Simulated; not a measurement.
Q: Isoelectronic series with 15 electrons, each ion in its NIST ground configuration. All-electron calculation, scalar-relativistic Kohn-Sham, r2SCAN, spin-unpolarised, spherical densities, finite nucleus; meta-GGA in the generalised Kohn-Sham scheme; Fermi nuclear charge, rms radius of each element as measured or else 0.836 A^(1/3) + 0.57 fm. Program: a radial shooting solver on a logarithmic mesh with Libxc functionals. Total energies (hartree) and mean radii <r> (bohr):

| ion | configuration | E (hartree) | 3p | 3s |
|---|---|---|---|---|
| P | [Ne] 3s2 3p3 | -342.01826 | 2.362 | 1.914 |
| V8+ | [Ne] 3s2 3p3 | -926.39848 | 0.8722 | 0.8568 |
| Ga16+ | [Ne] 3s2 3p3 | -1812.34483 | 0.5519 | 0.5592 |
| Cs40+ | [Ne] 3s2 3p3 | -6381.0646 | 0.2619 | 0.2696 |
| Eu48+ | [Ne] 3s2 3p3 | -8595.3759 | 0.2219 | 0.2277 |
| Lu56+ | [Ne] 3s2 3p3 | -11195.9850 | 0.1919 | 0.1958 |
| Au64+ | [Ne] 3s2 3p3 | -14218.9396 | 0.1685 | 0.1705 |
| Fr72+ | [Ne] 3s2 3p3 | -17711.4311 | 0.1497 | 0.1498 |
| Am80+ | [Ne] 3s2 3p3 | -21737.9458 | 0.1343 | 0.1323 |
| Lr88+ | [Ne] 3s2 3p3 | -26389.5479 | 0.1213 | 0.1172 |

Estimate the row of Ag32+ ([Ne] 3s2 3p3).

A: E (hartree) -4525.64902; 3p 0.3183; 3s 0.3277.

Cost: 11 timed runs behind this took 0.05 s of wall time each, on one thread (processor not recorded).
